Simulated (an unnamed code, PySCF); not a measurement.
C₂H₆BrFO₂Si (SMILES CO[Si](F)(Br)OC), singlet, at a GFN2-xTB geometry, with bond 10-1 at 1.8 times its length. Base run: CASSCF(6,5)/STO-3G run with PySCF.

The PySCF input:
```python
from pyscf import gto, scf, mcscf
import numpy

mol = gto.Mole()
mol.atom = '''
    C    -1.865438    1.932229    0.152800
    O    -0.629110    1.613622   -0.426263
    Si    0.345792    0.356186   -0.258760
    F     1.097643    0.343520   -1.666131
    Br   -0.758650   -1.482400    0.040654
    O     1.394446    0.316488    0.948729
    C     2.510623    1.121823    1.219568
    H    -2.503783    1.047892    0.216963
    H    -2.340766    2.679212   -0.482217
    H    -1.604749    2.669811    1.956243
    H     3.001072    0.710392    2.101018
    H     2.202438    2.150229    1.415642
    H     3.200715    1.110795    0.374872
'''
mol.basis = 'sto-3g'
mol.charge = 0
mol.spin = 0
mol.verbose = 4
mol.build()

mf = scf.RHF(mol)
mf.kernel()
mc = mcscf.CASSCF(mf, 5, 6)
mc.fix_spin_(ss=0.0)
mc.kernel()
occ = numpy.linalg.eigvalsh(mc.fcisolver.make_rdm1(mc.ci, mc.ncas, mc.nelecas))[::-1]
ss = mc.fcisolver.spin_square(mc.ci, mc.ncas, mc.nelecas)[0]
print('natural occupations', occ.round(4), ' <S^2>', round(ss, 4))
```

Programs used: unnamed code, PySCF; a row that names a program was run with it.

Variants of this job, named by their change:

```csv
change,ΔE vs base (kcal/mol),natural occupations,<S^2> of the state
base,0.000,2.00 1.98 1.72 0.28 0.02,0.00
"active space = 8 electrons, 8 orbitals",___,___,0.00
correction = SC-NEVPT2,-128.6,2.00 1.98 1.72 0.28 0.02,0.00
"active space = 6 electrons, 8 orbitals",-16.08,1.98 1.98 1.72 0.28 0.02 0.02 0.00 0.00,0.00
solver = newton,0.000,2.00 1.98 1.72 0.28 0.02,0.00
orbitals = fixed (CASCI); correction = SC-NEVPT2,-128.2,2.00 2.00 1.81 0.19 0.00,0.00
start = MP2 natural orbitals,___,___,0.00
"active space = 8 electrons, 6 orbitals",-0.553,2.00 2.00 1.98 1.72 0.28 0.02,0.00
code = unnamed,-7.85,-,-
state_average = 2 states,___,-,-
fix_spin_ = off,0.000,2.00 1.98 1.72 0.28 0.02,0.00
```

Question: Fill in the missing entries.

Answer: 
- active space = 8 electrons, 8 orbitals, ΔE vs base (kcal/mol): -25.35
- active space = 8 electrons, 8 orbitals, natural occupations: 1.99 1.98 1.97 1.72 0.28 0.03 0.02 0.01
- start = MP2 natural orbitals, ΔE vs base (kcal/mol): 1.00
- start = MP2 natural orbitals, natural occupations: 2.00 1.99 1.72 0.28 0.02
- state_average = 2 states, ΔE vs base (kcal/mol): 5.22

Active orbitals are taken around the Fermi level unless the row says otherwise; CASSCF can end in different local minima, and two programs can end on different orbitals. State-averaged rows give the lowest state.
